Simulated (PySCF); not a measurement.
**From computed data to an observable: chemical shift, span and skew from a shielding tensor**

B(H)(F)2(OH2) (BF2H3O), SMILES FBF.O (of its parts, which are bonded in the computed structure), neutral, multiplicity 1. Atoms are numbered in the order given.

```xyz
7

B     -0.3297     0.4616     0.0000
H     -0.3269     1.6793     0.0000
F     -0.6930    -0.1850     1.1519
F     -0.6930    -0.1850    -1.1519
O      1.4348     0.0537     0.0000
H      1.4853    -0.5436     0.7770
H      1.4853    -0.5436    -0.7770
```
Charge 0, spin multiplicity 1.

Geometry optimised at PBE-D3(BJ)/def2-SVP.

GIAO shieldings from PySCF with KT2/pcSseg-2, non-relativistic, no solvent. The symmetric part of the tensor of F3 has the principal values 183.8, 331.7, 339.8 ppm. The same nucleus in CFCl3 has σ = 125.1 ppm at this level (PySCF, at its B3LYP-D3(BJ)/def2-TZVP geometry).

Problem. Work out the isotropic shielding, the ¹⁹F shift against CFCl3, the span and the skew.

Solution. 
σ(iso) = (σ11 + σ22 + σ33)/3 = 285.1 ppm. δ = σ(ref) − σ(iso) = 125.1 − (285.1) = -160.0 ppm.
Span Ω = σ33 − σ11 = 156.0 ppm. Skew κ = 3(σ(iso) − σ22)/Ω = -0.90. Tumbling in solution averages the tensor to δ; in a static solid the shielding alone would spread this spin-1/2 line over Ω.
